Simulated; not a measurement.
Reactions of CH9NOSi2, SMILES `CO[SiH](N)[SiH3]`.

Computed with an electronic-structure code on PBE0-D4/def2-TZVP structures; ΔE is electronic, products minus reactants. CCSD(T)/CBS adds triple-zeta CCSD(T) − MP2 to the extrapolated MP2 energy (def2 sets, frozen cores). This one scheme is used for every species. Functionals use def2-TZVPP. For As outer-core shells are correlated without core-valence functions, which leaves a few kJ/mol of doubt a bond. Scalar relativity is left out up to krypton. Each species was taken in one conformer, which may not be the lowest.

```csv
reaction,CCSD(T)/CBS(def2) (kcal/mol)
`CO[SiH](N)[SiH3]` + `C=NCO` → `C=NCO[SiH3]` + `CO[SiH2]N`,?
`CO[SiH](N)[SiH3]` + NH₃ → `CO[SiH](N)N` + SiH₄,-19.0
`CO[SiH](N)[SiH3]` + `O[SiH3]` → `CO[SiH](N)O[SiH3]` + SiH₄,-35.2
`CO[SiH](N)[SiH3]` + `C=N` → `C=N[SiH](N)[SiH3]` + CH₃OH,14.4
`CO[SiH](N)[SiH3]` + `C=NB[SiH3]` → `C=N[SiH](N)[SiH3]` + `COB[SiH3]`,?
`CO[SiH](N)[SiH3]` + H₂S → `N[SiH]([SiH3])S` + CH₃OH,9.5
`CO[SiH](N)[SiH3]` + `[SiH3]O[AsH2]` → `N[SiH]([SiH3])O[SiH3]` + `CO[AsH2]`,-5.3
`CO[SiH](N)[SiH3]` + `N[SiH](F)S` → `CO[Si@@H](N)[Si@H](N)F` + `[SiH3]S`,?
`CO[SiH](N)[SiH3]` → `CO[SiH3]` + `N[SiH]`,41.0
`CO[SiH](N)[SiH3]` → `N[SiH2]OC[SiH3]`,2.8
```

(1) Fill in the missing values. (Estimate.)

Largest T1 diagnostic: 0.017, for `C=NB[SiH3]`.

## Answers

(1) The program gave: `CO[SiH](N)[SiH3]` + `C=NCO` → `C=NCO[SiH3]` + `CO[SiH2]N`: -23.2 kcal/mol; `CO[SiH](N)[SiH3]` + `C=NB[SiH3]` → `C=N[SiH](N)[SiH3]` + `COB[SiH3]`: +10.0 kcal/mol; `CO[SiH](N)[SiH3]` + `N[SiH](F)S` → `CO[Si@@H](N)[Si@H](N)F` + `[SiH3]S`: +5.1 kcal/mol.

Wall-clock times of runs on species here (3 to 16 atoms): PBE0-D4/def2-TZVPP single point (25 runs), 0.25 to 15 s each on 2 to 4 threads, plus one NVIDIA H100 GPU for 5 of the runs; PBE0-D4/def2-TZVP vibrational analysis (17 runs), 2.9 s to 3.7 min each on 2 to 4 threads, plus one NVIDIA H100 GPU for one of the runs. They ran on various AMD EPYC, Arm Neoverse and Intel Xeon processors (where recorded). Some hosts and some GPUs were shared with other jobs. The program was a development build.
